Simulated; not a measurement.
Program: an electronic-structure code.

Input file:

```yaml
crystal:
  periodic: [false, false, false]
  atoms:
    - { symbol: B, position_ang: [-0.010434, 0.571116, -0.274127] }
    - { symbol: H, position_ang: [-0.011288, 0.782656, 0.893881] }
    - { symbol: Cl, position_ang: [1.509547, 0.477111, -1.135376] }
    - { symbol: Cl, position_ang: [-1.530167, 0.406139, -1.124973] }
    - { symbol: Cl, position_ang: [0.073559, -2.811326, 1.237416] }
    - { symbol: H, position_ang: [0.139566, 0.671116, -0.274127] }
basis:
  gaussian: { orbitals: def2-SVP }
hamiltonian:
  xc: hf
neb:
  order_check: false
  images: 5
  f_tol: 0.5
  max_iterations: 8
  final_atoms:
    - { symbol: B, position_ang: [0.0164513, -0.66188807, -0.81541831] }
    - { symbol: H, position_ang: [0.01766122, 0.23300432, 2.61095074] }
    - { symbol: Cl, position_ang: [1.5100063, 0.22691898, -1.00172036] }
    - { symbol: Cl, position_ang: [-1.51515126, 0.16586427, -0.97090396] }
    - { symbol: Cl, position_ang: [0.05454119, -2.37814778, -0.48492003] }
    - { symbol: H, position_ang: [0.04539125, -0.50945371, 2.68171093] }
  initial_path: idpp
```

Run as:

```bash
$ dft run input.yaml --threads 1 --pin off --max-ram 2048MiB --backend cpu --events-out ev --progress --plain --runs-dir out
```

Task: Is this a sound run?

Result: The last atom was typed 0.18 Å from the first. The program accepted the input, but its numbers aren't properties of this system. The run ended unconverged.

```
WARN: NEB end point (image 0): max|allowed force component| = 1.385e3 eV/Å (the criterion of neb.relax_end_points is 1.000e-1). That is over neb.f_tol: it is no minimum, so the barrier can be far off. Relax it first
NEB end point (image 6): max|allowed force component| = 2.621e-2 eV/Å (the criterion of neb.relax_end_points is 1.000e-1)
NEB iter   1: max|band force component| = 2.282e1 eV/Å  barrier→ = 0.0000 eV  barrier← = 207.2972 eV  Δτ_max = 0.2000 Å  (416 SCF iters)
NEB iter   2: max|band force component| = 4.403e0 eV/Å  barrier→ = 0.0000 eV  barrier← = 207.2972 eV  Δτ_max = 0.2000 Å  (183 SCF iters)
NEB iter   3: max|band force component| = 5.470e0 eV/Å  barrier→ = 0.0000 eV  barrier← = 207.2972 eV  Δτ_max = 0.1028 Å  (180 SCF iters)
NEB iter   4: max|band force component| = 2.942e0 eV/Å  barrier→ = 0.0000 eV  barrier← = 207.2972 eV  Δτ_max = 0.2000 Å  (177 SCF iters)
NEB iter   5: max|band force component| = 3.561e0 eV/Å  barrier→ = 0.0000 eV  barrier← = 207.2972 eV  Δτ_max = 0.1004 Å  (175 SCF iters)
NEB iter   6: max|band force component| = 1.950e0 eV/Å  barrier→ = 0.0000 eV  barrier← = 207.2972 eV  Δτ_max = 0.2000 Å  (173 SCF iters)
NEB iter   7: max|band force component| = 6.069e0 eV/Å  barrier→ = 0.0000 eV  barrier← = 207.2972 eV  Δτ_max = 0.0984 Å  (174 SCF iters)
NEB iter   8: max|band force component| = 2.935e0 eV/Å  barrier→ = 0.0000 eV  barrier← = 207.2972 eV  Δτ_max = 0.0506 Å  (176 SCF iters)
Error: NEB band did not converge after 8 iterations: max|band force component| = 2.93e0 eV/Å (threshold 5.0e-1); raise `neb.max_iterations` in a new run, which can start from the last band evaluated (`neb.initial_path`, with `crystal.atoms` and `neb.final_atoms` set to its first and last images), …
```

Timing: the run behind this (6 atoms in its input) lasted 44 s of wall time on one thread of Arm Neoverse V1, with a peak memory of 0.17 GiB. The host was shared, and the program was a development build.
